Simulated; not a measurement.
Excited configurations of Ra3+: one electron is placed in a higher orbital outside [Hg] 6p4. The ground configuration is [Hg] 6p5. Calculated with a radial shooting solver on a logarithmic mesh with Libxc functionals: non-relativistic Kohn-Sham, PBEsol, spin-polarised, spherical densities, point nucleus; open shells are filled with parallel spins first (spin-orbit coupling, left out, can overturn this in heavy ions); relativity is left out, which matters for an element this heavy. Excitation = E - E(ground); binding = E(ion) - E, where the ion is the core of charge +4; n* = 4/sqrt(2 binding) in atomic units, and the quantum defect is n - n*.

outer orbital  excitation (eV)  binding (eV)     n*  quantum defect  eigenvalue (eV)
5f                      14.622        28.437  2.767           2.233          -22.350
6f                      29.853        13.206  4.060           1.940          -11.278
7s                      20.260        22.799  3.090           3.910          -20.268
7p                      23.887        19.172  3.370           3.630          -17.021
7d                      29.081        13.978  3.946           3.054          -12.367
7f                      34.296         8.763  4.984           2.016           -7.670

The Delta-SCF ionisation energy is 43.059 eV (NIST Atomic Spectra Database: 41 eV, theoretical). Self-interaction in the functional shifts the binding energies and quantum defects, so they are the method's values and not measured ones. Relativity is left out here, which matters for elements this heavy. Open shells are spherical and high-spin; term and fine-structure splittings are not resolved.

Cost: 8 timed runs behind this took 0.31 to 0.36 s of wall time each (median 0.34 s), on one thread (processor not recorded).
